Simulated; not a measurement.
Input (B97M-V/def2-TZVPD):

Input:
```yaml
crystal:
  periodic: [false, false, false]
  atoms:
    - {symbol: C, position_ang: [-1.69234745, -0.53378693, 0.23429185]}
    - {symbol: C, position_ang: [-0.49562939, 0.34295531, 0.52034335]}
    - {symbol: Si, position_ang: [1.06460063, 0.14640444, -0.29599734]}
    - {symbol: H, position_ang: [-2.33626147, -0.23971664, -0.62452446]}
    - {symbol: H, position_ang: [-2.37955878, -0.60681278, 1.09517788]}
    - {symbol: H, position_ang: [-1.38079968, -1.56586586, 0.01638842]}
    - {symbol: H, position_ang: [-0.73622961, 1.35053048, 0.86525132]}
    - {symbol: H, position_ang: [1.57419512, -1.28146074, -0.26898952]}
    - {symbol: H, position_ang: [2.14229636, 1.00053109, 0.32530890]}
    - {symbol: H, position_ang: [1.33981035, 0.43812195, -1.79246086]}
basis:
  gaussian:
    orbitals: def2-TZVPD
hamiltonian:
  xc: {name: B97M-V}
total_charge: -1
output: {forces: true}
```

End of the output:

```
mean field -10063.94194939 eV, -369.8430450553 hartree, gradient 2.9e-5 eV, S^2 0.000000; 0 other end points of the search recorded, 0 dependent functions left out
the calculation of the forces begins
reference -10063.94202844 eV, -369.8430479604 hartree; 17, 17 occupied and 163, 163 virtual orbitals, 980 factors
Total energy: -10063.94202844 eV, -369.8430479604 hartree
Atom 0 at    -1.692347    -0.533787     0.234292 Å, force     0.139452     0.083599     0.038309 eV/Å
Atom 1 at    -0.495629     0.342955     0.520343 Å, force    -0.062144    -0.156474    -0.032382 eV/Å
Atom 2 at     1.064601     0.146404    -0.295997 Å, force    -0.269863     0.056342     0.171651 eV/Å
Atom 3 at    -2.336261    -0.239717    -0.624524 Å, force     0.042902    -0.027736     0.067947 eV/Å
Atom 4 at    -2.379559    -0.606813     1.095178 Å, force     0.082229     0.004912    -0.110312 eV/Å
Atom 5 at    -1.380800    -1.565866     0.016388 Å, force    -0.036494     0.113534     0.026498 eV/Å
Atom 6 at    -0.736230     1.350530     0.865251 Å, force     0.001476    -0.042630    -0.039909 eV/Å
Atom 7 at     1.574195    -1.281461    -0.268990 Å, force     0.025233    -0.083845     0.000443 eV/Å
Atom 8 at     2.142296     1.000531     0.325309 Å, force     0.043782     0.034824     0.030258 eV/Å
Atom 9 at     1.339810     0.438122    -1.792461 Å, force     0.033425     0.017474    -0.152502 eV/Å
Dipole moment:    -0.322462    -0.094478    -0.032715 e Å
```
